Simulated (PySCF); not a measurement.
## Correlation energy of No²⁺ (nobelium, charge +2)

[Rn] 5f14, closed-shell 1S. Calculation: PySCF 2.14, in cc-pVDZ-X2C; scalar relativity by spin-free X2C-1e. Frozen: [Kr] 4d10 4f14; 40 electrons correlated.

MP2 pair energies summed by pair of shells (mhartree):

```
 pair   energy  share (%)
5f-5f  -492.46       37.0
5f-6p  -315.73       23.7
5d-5f  -166.54       12.5
6p-6p   -97.15        7.3
5f-6s   -58.85        4.4
5d-5d   -44.41        3.3
5d-6p   -36.69        2.8
5p-5f   -30.76        2.3
6s-6p   -21.49        1.6
5p-5d   -21.24        1.6
5d-6s   -18.20        1.4
5p-6p    -5.38        0.4
5p-5p    -5.02        0.4
5s-5f    -4.37        0.3
6s-6s    -4.01        0.3
5s-5d    -4.00        0.3
5p-6s    -2.61        0.2
5s-5p    -2.28        0.2
5s-5s    -0.38        0.0
5s-6p    -0.35        0.0
5s-6s    -0.18        0.0
```

Total MP2 correlation energy: -1332.1 mhartree.

Same-spin part -521.40 and opposite-spin part -810.70 mhartree; SCS-MP2 scales them by 1/3 and 6/5 to -1146.6 mhartree.

This basis was not built for core-valence correlation, so the inner-shell part is incomplete.
